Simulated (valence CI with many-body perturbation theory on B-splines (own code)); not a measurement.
**Th84+: calculated level list**

Calculated by configuration interaction combined with many-body perturbation theory (CI+MBPT): four valence electrons over a frozen Dirac-Fock core [He], a basis of 11 s, 11 p, 10 d, 8 f, 5 g, 2 h functions for each j, with the one-electron correlation potential Σ1, the two-electron term Σ2, the three-electron term Σ3, Breit, model QED; selected CI, second order for the rest, scaled by the run's own slope (own B-spline code, finite nucleus).

The last digits are not significant, and no measured levels were compared; by estimate large intervals hold to a few tenths of a per cent, small ones and those within an open d or f shell to about a per cent. Among the levels kept, up to 1000 cm⁻¹ of a level comes from second order outside the variational space, and about a tenth of that is noise between levels of different J, which matters for small intervals.

Levels 91 to 135 of 160, with energies above the lowest level, (2s^2 2p1/2^2) J=0. "Leading %" is the weight of the configuration and term that name the level; weights of strongly mixed levels are sums over their largest components and can fall short. In the jj column 3d3/2^4 stands for four electrons in 3d with j = 3/2.

| No. | Configuration | Term | J | E (eV) | Leading % | Second component | g | Leading jj |
| --- | --- | --- | --- | --- | --- | --- | --- | --- |
| 91 | 2s2p²3p | ³D° | 3 | 22050 | 47 | 32 % 2s2p²3p ³F° | 1.156 | 2s 2p1/2 2p3/2 3p3/2 (96 %) |
| 92 | 2s2p²3d | ³D | 3 | 22056 | 34 | 28 % 2s2p²3d ³F | 1.206 | 2s 2p1/2 2p3/2 3d3/2 (99 %) |
| 93 | 2s2p²3d | ³D | 2 | 22065 | 35 | 17 % 2s2p²3d ⁵P | 1.276 | 2s 2p1/2 2p3/2 3d3/2 (100 %) |
| 94 | 2s2p²3p | ³P° | 0 | 22069 | 79 | 20 % 2s2p²3p ¹S° |  | 2s 2p1/2 2p3/2 3p3/2 (100 %) |
| 95 | 2s2p²3p | ¹D° | 2 | 22073 | 43 | 20 % 2s2p²3p ³D° | 1.081 | 2s 2p1/2 2p3/2 3p3/2 (99 %) |
| 96 | 2s2p²3p | ³S° | 1 | 22075 | 34 | 26 % 2s2p²3p ³D° | 1.366 | 2s 2p1/2 2p3/2 3p3/2 (99 %) |
| 97 | 2s2p²3d | ³P | 1 | 22078 | 34 | 29 % 2s2p²3d ⁵P | 1.687 | 2s 2p1/2 2p3/2 3d3/2 (100 %) |
| 98 | 2s2p²3p | ³P° | 1 | 22084 | 48 | 27 % 2s2p²3p ¹P° | 1.162 | 2s 2p1/2 2p3/2 3p3/2 (97 %) |
| 99 | 2s2p²3d | ³F | 2 | 22141 | 68 | 9 % 2s2p²3d ³P | 0.825 | 2s 2p1/2 2p3/2 3d3/2 (99 %) |
| 100 | 2s2p²3d | ³G | 3 | 22144 | 48 | 25 % 2s2p²3d ¹F | 0.871 | 2s 2p1/2 2p3/2 3d3/2 (100 %) |
| 101 | 2s2p²3d | ³D | 1 | 22152 | 38 | 23 % 2s2p²3d ¹P | 0.661 | 2s 2p1/2 2p3/2 3d3/2 (99 %) |
| 102 | 2s2p²3d | ³F | 2 | 22172 | 31 | 20 % 2s2p²3d ¹D | 0.966 | 2s 2p1/2 2p3/2 3d3/2 (99 %) |
| 103 | 2s2p²3d | ³D | 1 | 22172 | 49 | 21 % 2s2p²3d ³P | 0.895 | 2s 2p1/2 2p3/2 3d3/2 (99 %) |
| 104 | 2s2p²3d | ³P | 0 | 22184 | 78 | 22 % 2s2p²3d ¹S |  | 2s 2p1/2 2p3/2 3d3/2 (100 %) |
| 105 | 2s2p²3d | ⁵D | 4 | 22246 | 44 | 37 % 2s2p²3d ⁵F | 1.353 | 2s 2p1/2 2p3/2 3d5/2 (100 %) |
| 106 | 2s2p²3d | ³P | 2 | 22279 | 28 | 22 % 2s2p²3d ³F | 1.302 | 2s 2p1/2 2p3/2 3d5/2 (99 %) |
| 107 | 2s2p²3d | ³F | 3 | 22283 | 39 | 33 % 2s2p²3d ⁵P | 1.296 | 2s 2p1/2 2p3/2 3d5/2 (99 %) |
| 108 | 2s2p²3d | ³G | 5 | 22289 | 65 | 35 % 2s2p²3d ⁵F | 1.227 | 2s 2p1/2 2p3/2 3d5/2 (100 %) |
| 109 | 2s2p²3d | ³D | 1 | 22307 | 45 | 22 % 2s2p²3d ³P | 1.053 | 2s 2p1/2 2p3/2 3d5/2 (98 %) |
| 110 | 2s2p²3d | ³D | 3 | 22320 | 58 | 19 % 2s2p²3d ¹F | 1.233 | 2s 2p1/2 2p3/2 3d5/2 (99 %) |
| 111 | 2s2p²3d | ³F | 4 | 22324 | 60 | 20 % 2s2p²3d ¹G | 1.192 | 2s 2p1/2 2p3/2 3d5/2 (99 %) |
| 112 | 2s2p²3d | ¹D | 2 | 22332 | 37 | 21 % 2s2p²3d ³P | 1.132 | 2s 2p1/2 2p3/2 3d5/2 (98 %) |
| 113 | 2s2p²3d | ¹P | 1 | 22349 | 40 | 33 % 2s2p²3d ³D | 0.958 | 2s 2p1/2 2p3/2 3d5/2 (97 %) |
| 114 | 2s2p²3d | ³P | 0 | 22359 | 54 | 42 % 2s2p²3d ¹S |  | 2s 2p1/2 2p3/2 3d5/2 (98 %) |
| 115 | 2s2p²3d | ³D | 3 | 22400 | 41 | 24 % 2s2p²3d ³F | 1.232 | 2s 2p1/2 2p3/2 3d5/2 (92 %) |
| 116 | 2s2p²3d | ³F | 4 | 22407 | 47 | 30 % 2s2p²3d ³G | 1.100 | 2s 2p1/2 2p3/2 3d5/2 (100 %) |
| 117 | 2s2p²3d | ³P | 2 | 22425 | 51 | 17 % 2s2p²3d ³D | 1.225 | 2s 2p1/2 2p3/2 3d5/2 (96 %) |
| 118 | 2s2p²3d | ¹F | 3 | 22426 | 43 | 33 % 2s2p²3d ³F | 1.063 | 2s 2p1/2 2p3/2 3d5/2 (99 %) |
| 119 | 2s2p²3d | ³P | 1 | 22427 | 42 | 25 % 2s2p²3d ³S | 1.416 | 2s 2p1/2 2p3/2 3d5/2 (98 %) |
| 120 | 2s2p²3d | ³D | 2 | 22432 | 42 | 27 % 2s2p²3d ¹D | 1.098 | 2s 2p1/2 2p3/2 3d5/2 (100 %) |
| 121 | 2p³3p | ³P | 1 | 22454 | 32 | 26 % 2p³3p ¹P | 1.295 | 2p1/2^2 2p3/2 3p3/2 (94 %) |
| 122 | 2p³3p | ³D | 3 | 22454 | 46 | 21 % 2p³3p ⁵P | 1.287 | 2p1/2^2 2p3/2 3p3/2 (89 %) |
| 123 | 2p³3p | ³P | 2 | 22492 | 43 | 16 % 2p³3p ¹D | 1.290 | 2p1/2^2 2p3/2 3p3/2 (95 %) |
| 124 | 2s²2p4s | ³P° | 0 | 22514 | 100 |  |  | 2s^2 2p1/2 4s (100 %) |
| 125 | 2s²2p4s | ³P° | 1 | 22516 | 67 | 33 % 2s²2p4s ¹P° | 1.285 | 2s^2 2p1/2 4s (100 %) |
| 126 | 2p³3p | ³P | 0 | 22526 | 66 | 31 % 2p³3p ¹S |  | 2p1/2^2 2p3/2 3p3/2 (97 %) |
| 127 | 2p³3d | ³D° | 2 | 22547 | 33 | 19 % 2p³3d ³F° | 1.020 | 2p1/2^2 2p3/2 3d3/2 (99 %) |
| 128 | 2p³3d | ³F° | 3 | 22556 | 27 | 22 % 2p³3d ³G° | 1.039 | 2p1/2^2 2p3/2 3d3/2 (99 %) |
| 129 | 2p³3d | ³D° | 1 | 22563 | 36 | 27 % 2p³3d ³P° | 1.043 | 2p1/2^2 2p3/2 3d3/2 (99 %) |
| 130 | 2s²2p4p | ³D | 1 | 22564 | 74 | 22 % 2s²2p4p ¹P | 0.617 | 2s^2 2p1/2 4p1/2 (100 %) |
| 131 | 2p³3d | ³P° | 0 | 22571 | 65 | 23 % 2p³3d ⁵D° |  | 2p1/2^2 2p3/2 3d3/2 (99 %) |
| 132 | 2s²2p4p | ³P | 0 | 22585 | 67 | 33 % 2s²2p4p ¹S |  | 2s^2 2p1/2 4p1/2 (100 %) |
| 133 | 2p³3d | ³F° | 4 | 22802 | 52 | 23 % 2p³3d ⁵D° | 1.219 | 2p1/2^2 2p3/2 3d5/2 (99 %) |
| 134 | 2p³3d | ³D° | 2 | 22819 | 33 | 22 % 2p³3d ¹D° | 1.198 | 2p1/2^2 2p3/2 3d5/2 (99 %) |
| 135 | 2p³3d | ³D° | 3 | 22837 | 48 | 15 % 2p³3d ¹F° | 1.200 | 2p1/2^2 2p3/2 3d5/2 (99 %) |

The calculation behind this needed 1.7 min (wall time) on one thread of Arm Neoverse V1. The host was shared with other jobs.
